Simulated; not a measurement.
Frontier orbitals of CH2F2GaSb, SMILES `F[C]1(F)[GaH][SbH]1`.

Cartesian coordinates in Å:
```
F 1.447 -1.153 -0.677
C 0.390 -0.847 0.103
F 0.254 -1.854 1.007
Ga -0.142 0.966 0.685
Sb -1.571 -0.413 -0.955
H 0.191 2.349 1.303
H -0.569 0.952 -1.467
```

Total charge 0; spin multiplicity 1. Correlated methods include outer-core shells of Ga, Sb, which these sets cover unevenly. Scalar relativity is left out up to krypton. Sb: def2 effective core potential. All single points use the PBE0-D4/def2-TZVP geometry. Basis def2-TZVPP, the Gaussian-basis code of the program.

```json
{"functional": "LDA (SPW92)", "HOMO (eV)": "-5.34", "LUMO (eV)": "-2.99", "gap (eV)": "2.35"}
{"functional": "PBE", "HOMO (eV)": "-5.13", "LUMO (eV)": "-2.70", "gap (eV)": "2.43"}
{"functional": "PBE0", "HOMO (eV)": "-6.15", "LUMO (eV)": "-2.00", "gap (eV)": "4.15"}
{"functional": "B3LYP", "HOMO (eV)": "-5.97", "LUMO (eV)": "-2.22", "gap (eV)": "3.75"}
{"functional": "r2SCANh", "HOMO (eV)": "-5.72", "LUMO (eV)": "-2.29", "gap (eV)": "3.43"}
{"functional": "r2SCAN0", "HOMO (eV)": "-6.30", "LUMO (eV)": "-1.92", "gap (eV)": "4.38"}
{"functional": "HSE06 (plane-wave form)", "HOMO (eV)": "-5.77", "LUMO (eV)": "-2.36", "gap (eV)": "3.41"}
{"functional": "ωB97M-V", "HOMO (eV)": "-8.09", "LUMO (eV)": "-0.31", "gap (eV)": "7.78"}
{"functional": "HF", "HOMO (eV)": "-8.24", "LUMO (eV)": "0.76", "gap (eV)": "9.00"}
```

From PBE to PBE0 the HOMO moves by −1.02 eV and the LUMO by +0.71 eV, and with ωB97M-V by −2.96 and +2.39 eV, so the gap grows from 2.43 to 7.79 eV with exact exchange.

B3LYP here is the variant with VWN-RPA as its local correlation; programs differ in this.

Wall times of runs on this molecule (7 atoms): PBE0-D4/def2-TZVPP single point, 3.6 s; B97M-V/def2-TZVPP single point, 9 s; wB97M-V/def2-TZVPP single point, 15 s; PBE0-D4/def2-TZVP relaxation, 92 s; PBE0-D4/def2-TZVP vibrational analysis, 2.5 min. They ran on 4 threads (processor not recorded). The program was a development build.
